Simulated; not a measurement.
Rf3+, 101 electrons, occupied as [Hg] 5f14 6p5 7s2 (not the ground configuration).

Method: scalar-relativistic Kohn-Sham, PBE, spin-unpolarised, spherical densities, finite nucleus; Fermi nuclear charge, rms radius 5.95 fm (estimated from 0.836 A^(1/3) + 0.57 fm); computed with a radial shooting solver on a logarithmic mesh with Libxc functionals.

Energy parts (eV):
| part | energy |
|---|---|
| total | -1046496.23 |
| kinetic | 1308863.53 |
| electron-nucleus | -2717674.60 |
| Hartree | 378409.09 |
| exchange-correlation | -16094.25 |

Orbitals (lengths in bohr, moments of r in powers of bohr; r(max) is where P^2 peaks):
orbital,occ.,eigenvalue (eV),r(max)
1s,2,-157679.6,0.006353
2s,2,-31013.19,0.03947
2p,6,-24446.12,0.03521
3s,2,-8151.881,0.1129
3p,6,-6377.094,0.1190
3d,10,-5123.144,0.09804
4s,2,-2245.923,0.2503
4p,6,-1669.424,0.2739
4d,10,-1191.431,0.2764
4f,14,-720.7333,0.2350
5s,2,-557.3316,0.5051
5p,6,-370.2261,0.5696
5d,10,-203.2959,0.6318
6s,2,-110.5129,1.044
6p,5,-65.5275,1.268
5f,14,-51.0110,0.7409
7s,2,-29.8497,2.416

The highest occupied level is 7s at -29.850 eV. The electron density at the nucleus is 1.951e+07 e/bohr^3 (large components only).

Cost: the run behind this took 0.2 s on one thread (processor not recorded).
